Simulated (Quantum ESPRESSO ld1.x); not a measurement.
Results of a calculation; reference values are marked as such.
All-electron atom: Fr LII in [Ar] 3d10 4s1.5 4p6 5p0.5 (fractional occupations, a model configuration). Code: ld1.x of Quantum ESPRESSO 7.5. Model: scalar-relativistic Kohn-Sham, LDA (Slater exchange, VWN5 correlation), spin-polarised, spherical densities, point nucleus; open shells are filled with parallel spins first.

Normalised radial functions P(r) = r R(r), r in bohr:

| r | 4s down |
|---|---|
| 0.001593 | 0.3777 |
| 0.002058 | 0.4371 |
| 0.002638 | 0.4956 |
| 0.003407 | 0.5519 |
| 0.004401 | 0.5956 |
| 0.005685 | 0.6145 |
| 0.007285 | 0.5935 |
| 0.009411 | 0.5117 |
| 0.01216 | 0.3496 |
| 0.0157 | 0.0961 |
| 0.02012 | -0.2259 |
| 0.02599 | -0.5863 |
| 0.03358 | -0.8683 |
| 0.04337 | -0.9166 |
| 0.05558 | -0.6039 |
| 0.0718 | 0.0998 |
| 0.09274 | 0.9297 |
| 0.1198 | 1.3467 |
| 0.1535 | 0.8777 |
| 0.1983 | -0.4469 |
| 0.2562 | -1.7773 |
| 0.3309 | -2.1245 |
| 0.424 | -1.4585 |
| 0.5478 | -0.5744 |
| 0.7076 | -0.1202 |
| 0.914 | -0.0116 |
| 1.171 | -0.0005 |
| 1.513 | 0.0000 |

4s down: eigenvalue -3393.9 eV, 3 radial nodes at r = 0.0170, 0.0696, 0.184 bohr, <r> = 0.317 bohr, 90 % of the charge inside 0.448 bohr.

Run time: the calculation behind this took 1.2 s of wall time on one thread (processor not recorded).
